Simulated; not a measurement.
(1) Predict a relaxed structure of MnN octafluoroporphyrin (C20H4F8MnN5), charge 0, singlet, at PBE-D4/def2-SVP.

Answers

(1) 
Cartesian coordinates in Å:
```
F -3.8370 -3.1332 2.2967
C -2.6109 -2.7690 1.9326
C -1.4127 -3.3886 2.1773
F -1.1669 -4.5138 2.8421
C -0.3893 -2.5678 1.5702
C 0.9639 -2.8802 1.6167
C 1.9478 -2.0722 1.0597
N 1.7466 -0.8859 0.3837
C 3.0020 -0.4455 0.0169
C 3.2943 0.7159 -0.6879
C 2.3198 1.6134 -1.1074
N 0.9586 1.4923 -0.9148
C 0.3963 2.6101 -1.4972
C -0.9575 2.9187 -1.5500
C -1.9408 2.1145 -0.9864
N -1.7410 0.9198 -0.3250
C -2.9952 0.4864 0.0538
C -3.2884 -0.6801 0.7499
C -2.3131 -1.5728 1.1776
N -0.9530 -1.4585 0.9734
C -4.0037 1.4349 -0.3620
F -5.3034 1.2936 -0.1191
C -3.3469 2.4491 -1.0098
F -3.8399 3.5534 -1.5627
C 1.4246 3.4607 -2.0527
F 1.1843 4.6185 -2.6610
C 2.6227 2.8398 -1.8100
F 3.8539 3.2352 -2.1202
C 4.0155 -1.3635 0.4856
F 5.3205 -1.1906 0.2972
C 3.3589 -2.3766 1.1353
F 3.8574 -3.4482 1.7449
H 1.2713 -3.8018 2.1290
H 4.3455 0.9421 -0.9116
H -1.2636 3.8482 -2.0487
H -4.3385 -0.8996 0.9851
Mn -0.0294 -0.1771 -0.3065
N -0.1530 -0.9213 -1.5945
```
Point group C4v (tolerance 0.1 Å). The metal has 5 neighbours: N 2.03 Å, N 2.03 Å, N 2.03 Å, N 2.03 Å, N 1.49 Å. This is one stationary point.

Single mean-field runs in def2-SVP are fitted with def2-universal-jkfit. The restricted singlet is unstable towards broken spin symmetry at other levels; at PBE-D4/def2-SVP this wasn't settled.

Time and hardware: the PBE-D4/def2-SVP relaxation behind this (38 atoms in its input) took 24 s of wall time on one NVIDIA H100 GPU, with 2 threads of AMD EPYC 7R13. The command was `dft run in.yaml --threads 2 --pin off --events-out ev --progress --plain --max-ram 20480MiB --backend cuda --devices 0, --max-vram 18GiB`. The host and GPU were shared, and the program was a development build.
